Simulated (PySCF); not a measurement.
# Successive ionisation energies of californium

Calculated with PySCF 2.14, two-component X2C-1e (Gaussian nucleus, no Breit or QED terms), each ion in its own even-tempered basis; GMP2 freezes the deep shells of the larger ions and drops the highest virtual spinors; eV.

| ion | configuration | GHF (spin-free) | GHF (screened spin-orbit) | GMP2 (screened spin-orbit) | NIST | kind |
| --- | --- | --- | --- | --- | --- | --- |
| Cf(64+) | [Ar] 3d10 4s2 4p4 | 4589.4 | 4486.9 | 4487.8 | 4494 ± 24 | theoretical |
| Cf(65+) | [Ar] 3d10 4s2 4p3 | 4692.5 | 4565.5 | 4566.4 | 4570 ± 30 | theoretical |
| Cf(66+) | [Ar] 3d10 4s2 4p2 | 4773.8 | 5086.5 | 5088.1 | 5100 ± 40 | theoretical |
| Cf(67+) | [Ar] 3d10 4s2 4p1 | 4852.0 | 5178.5 | 5179.1 | 5190 ± 40 | theoretical |
| Cf(68+) | [Ar] 3d10 4s2 | 5406.8 | 5404.8 | 5407.8 | 5430 ± 50 | theoretical |
| Cf(69+) | [Ar] 3d10 4s1 | 5495.9 | 5493.9 | 5495.3 | 5520 ± 50 | theoretical |
| Cf(70+) | [Ar] 3d10 | 8835.1 | 8730.4 | 8731.9 | 8730 ± 60 | theoretical |
| Cf(71+) | [Ar] 3d9 | 9009.6 | 8907.4 | 8908.9 | 8900 ± 60 | theoretical |
| Cf(72+) | [Ar] 3d8 | 9197.6 | 9094.3 | 9095.4 | 9090 ± 70 | theoretical |
| Cf(73+) | [Ar] 3d7 | 9387.3 | 9293.7 | 9293.8 | 9290 ± 90 | theoretical |
| Cf(74+) | [Ar] 3d6 | 9566.1 | 9483.4 | 9483.1 | 9480 ± 90 | theoretical |
| Cf(75+) | [Ar] 3d5 | 9815.2 | 9667.8 | 9667.7 | 9660 ± 100 | theoretical |

Q: Where is the largest relative jump?

A: From Cf(69+) to Cf(70+): 5495.3 to 8731.9 eV, where the electron removed from [Ar] 3d10 comes from a deeper shell or subshell.
